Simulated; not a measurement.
A set of 12 reactions (group exchange), with CCSD(T)/CBS values in kJ/mol:

```csv
reaction,ΔE
`COB([SiH3])Cl` + `N=CO` → `[SiH3]BCl` + `COC(=N)O`,167.2
`N[SiH2]O[SiH2]N` + `CC=O` → `N[SiH2]C=O` + `CO[SiH2]N`,229.7
`[F][GeH2][SiH3]` + `BN([SiH3])C=C` → `BN(C=C)[SiH2][SiH3]` + `[F][GeH3]`,15.5
`[NH2][Al]([F])[SiH3]` + `C[SiH2]C(C)=S` → `C[SiH2][Al]([F])[SiH3]` + `CC(N)=S`,87.2
`[CH3][GeH]([CH3])[Cl]` + `N=CI` → `[CH3][GeH]([Cl])[I]` + `CC=N`,-107.6
`S[SiH2][SeH]` + `CCCC(C)=O` → `CC(=O)[SeH]` + `CCC[SiH2]S`,57.7
`CB[TeH]` + `[OH][AlH2]` → `CB[Te][AlH2]` + H₂O,28.7
`CCCC(C)CCC` + `C=CCl` → `C=C(Cl)CC` + `CCCC(C)C`,-21.6
`CC[N](CC)[Hf]([Cl])([Cl])[N](C)C` + `C[Si](C)(C)C` → `C[N](C)[Hf]([Cl])([Cl])[CH2][Si](C)(C)C` + `CCNCC`,96.4
`NC[SiH2]O` + `[AlH3]` → `NC[SiH2][AlH2]` + H₂O,92.3
`[CH3][Al]([SiH3])[O][SiH3]` + `CC[TeH]` → `CC([SiH3])[TeH]` + `[CH3][Al]([OH])[SiH3]`,108.3
`CCOC(=O)CCCCl` + `C=CC` → `C=CCCC(=O)OCC` + `CCCl`,4.2
```

Isolated molecules relaxed with PBE0-D4/def2-TZVP; ΔE leaves out vibrations. CCSD(T)/CBS is the MP2 limit (def2-TZVPP, def2-QZVPP) plus CCSD(T) − MP2 in def2-TZVPP, frozen cores. This one scheme is used for every species. Functionals use def2-TZVPP. B3LYP here is the variant with VWN-RPA as its local correlation; programs differ in this. Elements past krypton have def2 core potentials. For Ge, Hf, I, Se, Te outer-core shells are correlated without core-valence functions, which leaves a few kJ/mol of doubt a bond. Scalar relativity is left out up to krypton. Each species was taken in one conformer, which may not be the lowest.

Q: Give the mean, mean absolute and largest difference (level minus CCSD(T)/CBS, kJ/mol) for: PBE-D4, r2SCAN-D4, PBE0-D4, B3LYP-D4, ωB97X-V, ωB97M-V, B2PLYP, B3LYP, MP2/def2-TZVPP, SCS-MP2/def2-TZVPP, CCSD(T)/def2-TZVPP, HF/def2-QZVPP, MP2/def2-QZVPP, HF/CBS(def2). (An estimate is asked.)

A: the program gave:
```
             level  mean  mean absolute  largest
            PBE-D4  -9.3           10.5    -36.3
         r2SCAN-D4  -2.8            5.1    -21.3
           PBE0-D4  -7.5            7.6    -32.3
          B3LYP-D4  -0.9            4.7    -14.6
           ωB97X-V  -1.7            4.9    -18.2
           ωB97M-V   0.3            3.6     11.3
            B2PLYP   1.7            5.1     12.7
             B3LYP   0.1            7.2    -19.8
    MP2/def2-TZVPP   2.4            4.0     10.4
SCS-MP2/def2-TZVPP   3.5            4.8     13.9
CCSD(T)/def2-TZVPP   0.7            2.6      6.2
     HF/def2-QZVPP   4.6           14.2     39.5
    MP2/def2-QZVPP   2.2            3.9      9.5
      HF/CBS(def2)   4.7           14.3     39.7
```

The largest T1 diagnostic in the set is 0.016, for `CC(N)=S` (customary mark 0.02).

CCSD(T)/CBS is a level of theory with its own doubt, and the functionals carry their triple-zeta basis error, so these figures describe this set and don't rank the functionals.

Wall-clock times of runs on species here (3 to 28 atoms): PBE-D4/def2-TZVPP single point (47 runs), 0.25 to 13 s each on 2 to 11 threads, plus one NVIDIA H100 GPU for 11 of the runs; B97M-V/def2-TZVPP single point (38 runs), 0.55 to 17 s each on 2 to 11 threads, plus one NVIDIA H100 GPU for 7 of the runs; MP2/def2-QZVPP single point (39 runs), 4.8 to 47 s each on 2 to 11 threads, plus one NVIDIA H100 GPU for 12 of the runs; PBE0-D4/def2-TZVP vibrational analysis (32 runs), 0.8 s to 4 min each on 2 to 4 threads, plus one NVIDIA H100 GPU for 2 of the runs. They ran on various AMD EPYC, Arm Neoverse and Intel Xeon processors (where recorded). Some hosts and some GPUs were shared, and the program was a development build.
